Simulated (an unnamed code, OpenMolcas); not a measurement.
# The unnamed code → OpenMolcas

This unnamed-code job computes triplet C2H3AlF2:

in.yaml:
```yaml
crystal:
  periodic: [false, false, false]
  atoms:
    - {symbol: C, position_ang: [0.445300, 0.001300, 1.323800]}
    - {symbol: C, position_ang: [-0.228200, -0.569400, 0.322600]}
    - {symbol: Al, position_ang: [-0.280600, 0.251400, -1.407900]}
    - {symbol: F, position_ang: [-1.090500, -0.401900, -2.677800]}
    - {symbol: F, position_ang: [0.509600, 1.669800, -1.660300]}
    - {symbol: H, position_ang: [0.981300, 0.938700, 1.198400]}
    - {symbol: H, position_ang: [0.494600, -0.438800, 2.317600]}
    - {symbol: H, position_ang: [-0.739400, -1.508200, 0.528100]}
basis:
  gaussian:
    orbitals: def2-SVP
output:
  orbitals: {seedname: orbitals}
magnetization:
  spin_polarized: true
  initial_magnetization: 2
hamiltonian:
  xc: {name: PBE}
accuracy: high
```

```bash
$ dft run in.yaml --threads 1 --pin off --max-ram 3480MiB --events-out events.jsonl --progress --plain --runs-dir runs
```

The coordinates come from a PBE0-D4/def2-TZVP relaxation. That shape belongs to the parent species and isn't relaxed for this state.

It gives a total energy of -519.373534 Eh.

Write the same calculation for OpenMolcas 26.06 as an input file of the program's own.

For example:

test.input:
```
* C2H3AlF2 Kohn-Sham DFT
&GATEWAY
BASLIB = $CurrDir
COORD
8
bohr
C      0.84149504     0.00245664     2.50161944
C     -0.43123550    -1.07601006     0.60962565
Al    -0.53025715     0.47507715    -2.66054541
F     -2.06074634    -0.75948093    -5.06030862
F      0.96300443     3.15546468    -3.13751228
H      1.85438825     1.77388591     2.26464779
H      0.93465854    -0.82921182     4.37962927
H     -1.39726350    -2.85008494     0.99796437
BASIS = def2-SVP
GROUP = NoSym
&SEWARD
GRIDINPUT
Grid=UltraFine
End of Grid
&SCF
UHF
SPIN = 3
KSDFT = PBE
THRESHOLDS = 1e-10 1e-07 1e-07 1e-05
PRORBITALS = 1 2
```

```bash
$ export MOLCAS_MEM=1860
$ pymolcas test.input > test.log
```

(Basis files named in the input come from the Basis Set Exchange and aren't shown.)

Its energy is -519.373534 Eh, the same as the first but for the last digit, at most.

Wall-clock times with 8 atoms in the input: unnamed code, 4.8 s on one thread of AMD EPYC 9R45 (Zen 5). The times give a sense of scale. The hosts were shared, so the times are rough. The unnamed code was a development build.
